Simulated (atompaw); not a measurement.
# hydrogen: PAW (atompaw) pseudisation with PBEsol, scalar-relativistic reference atom.

atompaw 4.2.0.5 was run on this input:

```
H 1
GGA-PBESOL scalarrelativistic loggrid 1500 logderivrange -2 5 176
1 0 0 0 0 0
1 0 1
0 0 0
v
1
0.90 0.85 0.70 0.70
y
4.45
n
y
-0.15
y
2.6
n
custom polynom vanderbiltortho sinc
bessel
0.90
0.90
0.90
0.75
PWSCFOUT
UPFDX 0.0125d0 UPFXMIN -7.d0 UPFZMESH 1.d0
END
```

Command:

```bash
atompaw < H.input > H.log
```

The program printed (summary file):

```
Completed calculations for H (AE)

 Exchange-correlation type: GGA, Perdew-Burke-Ernzerhof modified (PBEsol)

 Radial integration grid is logarithmic
 r0 =   6.3033849E-03 h =   6.3033849E-03   n =      1500 rmax =   8.0000000E+01

 Scalar relativistic calculation

 AEatom converged in  19 iterations
   nz     =   1.00
   delta  =       1.195890242575E-18

 All Electron Orbital energies:
  n  l      occupancy      energy
  1  0      1.0000000E+00 -4.6539246E-01

 Total energy
   Total                    :       -0.89979651018982

 ---
 Completed calculations for H (SC)

 Exchange-correlation type: GGA, Perdew-Burke-Ernzerhof modified (PBEsol)

 Radial integration grid is logarithmic
 r0 =   6.3033849E-03 h =   6.3033849E-03   n =      1500 rmax =   8.0000000E+01

 Scalar relativistic calculation

 SCatom converged in   1 iterations
   nz     =   1.00
   delta  =       3.480550954551E-20

 Valence Electron Orbital energies:
  n  l      occupancy      energy
   1  0      1.0000000E+00 -4.6539246E-01

 Total energy
   Total                    :       -0.89979651018981
   Valence                  :       -0.89979651018981

 PAW parameters:
       lmax =            1
         rc =   0.89889493244792840
        irc =          789
   rc_shape =   0.84897207381629547
    rc_vloc =   0.69716199195530770
    rc_core =   0.69716199195530770
   Vloc: truncated form - Vps(r)=A.sin(qr)/r for r<rc
   Projector type: polynomial pseudization + Vanderbilt ortho.
   Sinc^2 compensation charge shape zeroed at   8.4897E-01

 Number of basis functions     4
 No.   n  nodes  l      Energy         Cp coeff         Occ
  1    1    0    0   -0.4653925E+00  0.6292990E+03  0.1000000E+01
  2  999    1    0    0.4450000E+01  0.2530889E+02  0.0000000E+00
  3  999    0    1   -0.1500000E+00 -0.1813920E+04  0.0000000E+00
  4  999    1    1    0.2600000E+01 -0.1180565E+04  0.0000000E+00

 Eigenvalues of overlap operator (in the basis of projectors):
    1        3.96681201E-01
    2        4.48019513E+00
    3        3.06435481E+02
    4        1.17949860E+04

 Orbital leakage outside PAW augmentation regions
   orb  is_core?  %out_of_sphere
   1 0    F          76.18

 Summary of PAW energies
   Total valence energy     :     -0.89980140878806
   Smooth energy            :      1.35141655011836
   One center               :     -2.25121795890642
   Smooth kinetic           :      0.82064953280230
   Vloc energy              :      0.03749238431774
   Smooth exch-corr         :     -0.46990335058019
   One-center xc            :     -0.00945754042491
```

The run took about 0.2 s on one core of a shared server CPU.
